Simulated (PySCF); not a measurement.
These are TPSSh-D3(BJ)/def2-TZVP // TPSS-D3(BJ)/def2-SVP (PySCF 2.14.0) values and carry that method's errors. All species are isolated molecules in the gas phase. 

Reference species: [Cu(CNH)(CH3)] (neutral, multiplicity 1).

```json
{
 "mean_distance_from_the_central_atom_to_its_bonded_neighbours": "1.878 Å",
 "LUMO": "-1.65 eV",
 "coordination_number": "2"
}
```

Changed species: [Cu(NH3)(CN)] (L = NH3, X = CN; the reference has L = CNH, X = CH3).

### Question
Give the shifts of the mean distance from the central atom to its bonded neighbours, LUMO and coordination number.

### Answer
the mean distance from the central atom to its bonded neighbours goes up by 0.015 Å, to 1.893 Å; the LUMO increases by 0.29 eV, to -1.36 eV; the coordination number hardly moves.
